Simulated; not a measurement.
**Worked example: the barrier**

An elementary step of CH$_{5}$BFNO, singlet (CH₅BFNO ([CH3][O][B]([NH2])[F]) → BNHF ([NH][B][F]) + CH₄O ([CH3][OH]) (still joined by a long B–O bond); bonds formed: O2–H5; bonds broken: N4–H5; bonds weakened to dative contacts: B1–O2). “Start” is the structure reached by relaxing down from the saddle towards the reactants; PBE0-D4/def2-TZVP structures. The saddle:

```xyz
10
angstrom
B -0.9501 0.5941 -0.3351
O -0.2475 -0.6230 0.3029
C 1.0098 -0.4336 0.9565
N -0.9017 0.2330 -1.6225
H -0.2242 -0.8308 -0.7741
F -1.3285 1.5391 0.5157
H 1.4014 -1.4101 1.2365
H 0.8384 0.1656 1.8496
H 1.7096 0.0789 0.2918
H -1.3071 0.6866 -2.4214
```

Computed with an electronic-structure code (basis: def2-TZVPP and def2-QZVPP); correlated methods freeze the cores.

Energies in eV:

| quantity | saddle | start |
| --- | --- | --- |
| Hartree–Fock, triple zeta (X = 3) | -8010.29506 | -8013.86744 |
| Hartree–Fock, quadruple zeta (X = 4) | -8010.67055 | -8014.24725 |
| MP2 correlation, X = 3 | -26.86394 | -26.21170 |
| MP2 correlation, X = 4 | -28.95066 | -28.29786 |
| CCSD(T) correlation, X = 3 | -28.43741 | -27.84002 |

**Question.** Work out the barrier at the basis limit: extrapolate Hartree–Fock as E(X) = E∞ + A exp(−7.88 √X) and the MP2 correlation as E(X) = E∞ + B X^−2.97 (the exponents that Neese and Valeev fitted for def2-TZVPP and QZVPP), then add CCSD(T) − MP2 in triple zeta.

**Answer.** Each step is linear, so take the differences first (saddle − start): Hartree–Fock 3.57238 (X = 3) and 3.57670 (X = 4); MP2 correlation -0.65224 and -0.65280; CCSD(T) correlation -0.59739.
Two points give E∞ = E(4) + w [E(4) − E(3)], with w = 1/(exp(7.88 (2 − √3)) − 1) = 0.1377 for Hartree–Fock and w = 1/((4/3)^2.97 − 1) = 0.7407 for the correlation.
Hartree–Fock: 3.57670 + 0.1377 × 0.00432 = 3.5773 eV.
MP2 correlation: -0.65280 + 0.7407 × (-0.00056) = -0.6532 eV.
CCSD(T) − MP2: -0.59739 − (-0.65224) = 0.0549 eV.
Sum: 3.5773 + (-0.6532) + 0.0549 = 2.9790 eV, or 68.70 kcal/mol. Plain CCSD(T) in triple zeta gives 2.9750 eV, so the larger basis shifts the result by 0.0040 eV.

T1 diagnostic: at most 0.014.

Labels in which every atom is bracketed show which atoms are joined, not bond orders.

For scale, one of the runs: CCSD(T)/def2-TZVPP, 225 basis functions, launched by `dft run in.yaml --threads 4 --pin off --events-out ev --progress --plain --max-ram 9574MiB`. Hardware: 4 CPU threads of an Arm Neoverse V1, shared host. Wall time 90 s; peak host memory 4 GiB.
